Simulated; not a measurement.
The polonium ion Po65+, configuration [Ar] 3d1. Calculated with a radial shooting solver on a logarithmic mesh with Libxc functionals: Dirac Kohn-Sham, PBE, spin-unpolarised, spherical densities, point nucleus; open shells are shared between the two j in proportion to 2j + 1.

Unscreened Slater integrals over Kohn-Sham orbitals (hartree). Large and small components are both included.

\begin{tabular}{lr}
integral & value \\ \hline
F0(3d5/2,3d5/2) & 6.3225 \\
F2(3d5/2,3d5/2) & 3.2874 \\
F4(3d5/2,3d5/2) & 2.1314 \\
F0(3d5/2,3d3/2) & 6.4150 \\
F2(3d5/2,3d3/2) & 3.3139 \\
G2(3d5/2,3d3/2) & 3.2251 \\
G4(3d5/2,3d3/2) & 2.0897 \\
F0(3d5/2,3p3/2) & 5.8221 \\
F2(3d5/2,3p3/2) & 2.7688 \\
G1(3d5/2,3p3/2) & 2.8295 \\
G3(3d5/2,3p3/2) & 1.9261 \\
F0(3d5/2,3p1/2) & 6.1222 \\
G3(3d5/2,3p1/2) & 2.1641 \\
F0(3d3/2,3d3/2) & 6.5137 \\
F2(3d3/2,3d3/2) & 3.3478 \\
F0(3d3/2,3p3/2) & 5.8936 \\
F2(3d3/2,3p3/2) & 2.7539 \\
G1(3d3/2,3p3/2) & 2.7547 \\
G3(3d3/2,3p3/2) & 1.8738 \\
F0(3d3/2,3p1/2) & 6.2070 \\
G1(3d3/2,3p1/2) & 3.2941 \\
F0(3p3/2,3p3/2) & 5.5396 \\
F2(3p3/2,3p3/2) & 2.7442 \\
F0(3p3/2,3p1/2) & 5.7787 \\
G2(3p3/2,3p1/2) & 2.7320 \\
F0(3p1/2,3p1/2) & 6.0690 \\
\end{tabular}

Time and hardware: the calculation behind this needed 0.11 s (wall time) on one thread (processor not recorded).
